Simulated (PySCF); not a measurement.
CF3CH(OH)Ph: full NMR table

| Quantity | Value |
| --- | --- |
| Formula | C8H7F3O |
| SMILES | O[C@@H](c1ccccc1)C(F)(F)F |
| Point group of the computed structure | C1 |
| Degrees of unsaturation | 4 |
| Carbon signals | 6 |
| Proton signals | 5 |

Mapped SMILES: `[OH:1][C@@H:2]([c:3]1[cH:4][cH:5][cH:6][cH:7][cH:8]1)[C:9]([F:10])([F:11])[F:12]`; H(Xn) means a hydrogen on atom n.

- GFN2-xTB geometry
- PBE0/pcSseg-1 with gauge-including orbitals
- program: PySCF 2.14
- a single conformation, fast rotation and ring inversion assumed for equivalent nuclei, non-relativistic, gas phase

Scale: $^{1}$H (σref 31.72) and $^{13}$C (σref 186.93) against TMS; CFCl3 for $^{19}$F (σref 170.95); $^{17}$O (σref 336.08) against H2O (reference shieldings calculated alike).

```tsv
carbon	δC, type	δH (multiplicity)	HMBC from (2–3 bonds)	span of the C tensor (ppm)
C2	79.0, CH	5.16 (m)	H(C4)/H(C8)	27
C3	139.1, C	–	H(C4)/H(C8), H(C5)/H(C7), H(C2)	219
C4/C8	134.1, CH	7.95 (d)	H(C4)/H(C8), H(C5)/H(C7), H(C6), H(C2)	234
C5/C7	133.7, CH	7.75 (m)	H(C4)/H(C8), H(C5)/H(C7), H(C6)	236
C6	135.1, CH	7.75 (m)	H(C4)/H(C8), H(C5)/H(C7)	237
C9	134.0, C	–	H(C2)	6
```

Other nuclei:
```json
{"atoms": "H(O1)", "nucleus": "$^{1}$H", "environment": "hydrogen on an alcohol oxygen", "δ (ppm)": "1.98", "σ (ppm)": "29.74"}
{"atoms": "F10/F11/F12", "nucleus": "$^{19}$F", "environment": "fluorine of a CF3 group", "δ (ppm)": "-96.6", "σ (ppm)": "267.5"}
{"atoms": "O1", "nucleus": "$^{17}$O", "environment": "alcohol oxygen", "δ (ppm)": "34.3", "σ (ppm)": "301.8"}
```

Carbon types of the structure: 2 × C, 6 × CH, leaving 1 H on heteroatoms. δC 139.1: substituted aromatic carbon. δC 135.1, 134.1, 133.7: aromatic CH; the aromatic region. δC 134.0: CF3 carbon; 3 electronegative neighbours deshield it. δC 79.0: sp3 CH bonded to O, on an aromatic ring; pulled downfield by the heteroatom. δH 5.16: hydrogen on an sp3 CH bonded to O, on an aromatic ring; its carbon carries O, an electronegative neighbour.

OH/NH shifts are gas-phase values; hydrogen bonding in solution moves them, usually downfield. Splittings by $^{19}$F in the carbon and heteronuclear signals aren't shown, as no couplings were computed. Shifts are as computed. Against solution values, carbons near 30 ppm lie about +3 ppm off and those near 130 ppm about +5 ppm. Of 1211 compounds with measured shifts, 218 miss one by over three times the rms of a fit or turn the order of signals round; such compounds aren't used in these exercises. Unscaled 19F shifts against computed CFCl3 carry errors that often reach 10 to 50 ppm. Experimental scales use liquid or dissolved standards, which lie at an offset from isolated H2O (liquid H2O: subtract about 36 ppm). Multiplicities follow the n + 1 count of equivalent neighbours, as no J values were calculated; m marks all less simple cases, F and P coupling included.

Cost: the PBE0/pcSseg-1 NMR shielding run behind this (19 atoms in its input) took 48 s of wall time on one thread (processor not recorded).
